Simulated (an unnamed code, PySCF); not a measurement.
Mo(NH)2(OMe)(SH) (CH₆MoN₂OS), SMILES C[O][Mo](=[NH])(=[NH])[SH], multiplicity 1. Atoms are numbered in the order given.

```xyz
12

Mo    -0.1575    -0.1764    -0.0469
N     -0.8198    -1.7636    -0.0307
H     -1.1130    -2.6805    -0.3586
N      0.4190     0.2376    -1.6182
H      0.5536     0.0596    -2.6120
O      1.2384    -0.0164     1.1786
C      2.6186     0.1651     1.2002
H      3.1328    -0.7984     1.3603
H      2.9865     0.6108     0.2590
H      2.8842     0.8374     2.0330
S     -2.0267     1.1892     0.4101
H     -1.4799     2.3128    -0.1088
```
Charge 0, spin multiplicity 1.

Geometry optimised at PBE0-D3(BJ)/def2-SVP. The multiplicity is an assumed one; other spin states were not compared. The def2 effective core potentials stand for the cores of Mo; spin–orbit coupling is left out. The values are those of a single conformer.

Two levels are set side by side: PBE-D3(BJ)/def2-SVP (unnamed code) and PBE0-D3(BJ)/def2-SVP (unnamed code). Each level has its own optimised geometry; the coordinates shown are those of the second. Frequencies come from the Hessian of PySCF at each geometry. Differences are taken from unrounded values.

```csv
quantity,PBE0-D3(BJ)
mean bond length (Å),1.433
bond Mo1–N2 (Å),1.720
bond Mo1–N4 (Å),1.724
bond Mo1–O6 (Å),1.864
bond Mo1–S11 (Å),2.360
bond O6–C7 (Å),1.392
bond N2–H3 (Å),1.017
bond N4–H5 (Å),1.019
bond C7–H8 (Å),1.104
bond C7–H9 (Å),1.104
bond C7–H10 (Å),1.103
bond S11–H12 (Å),1.353
highest harmonic wavenumber (cm⁻¹),3647
mean harmonic wavenumber (cm⁻¹),1163
zero-point energy (kcal/mol),49.86
```

**Question.** What does PBE-D3(BJ) give, and how far is it from PBE0-D3(BJ)? (Estimate from the structure and the level; the computed values follow.)

**Answer.** 
| quantity | PBE-D3(BJ) | PBE-D3(BJ) minus PBE0-D3(BJ) |
|---|---|---|
| mean bond length (Å) | 1.446 | 0.013 |
| bond Mo1–N2 (Å) | 1.743 | 0.023 |
| bond Mo1–N4 (Å) | 1.748 | 0.023 |
| bond Mo1–O6 (Å) | 1.884 | 0.019 |
| bond Mo1–S11 (Å) | 2.371 | 0.012 |
| bond O6–C7 (Å) | 1.405 | 0.013 |
| bond N2–H3 (Å) | 1.026 | 0.009 |
| bond N4–H5 (Å) | 1.028 | 0.009 |
| bond C7–H8 (Å) | 1.113 | 0.009 |
| bond C7–H9 (Å) | 1.113 | 0.009 |
| bond C7–H10 (Å) | 1.112 | 0.009 |
| bond S11–H12 (Å) | 1.365 | 0.012 |
| highest harmonic wavenumber (cm⁻¹) | 3523 | -124 |
| mean harmonic wavenumber (cm⁻¹) | 1117 | -46 |
| zero-point energy (kcal/mol) | 47.90 | -1.96 |

Exact exchange shortens and stiffens bonds; PBE has none. Differences between two approximate levels are no errors against the true value.
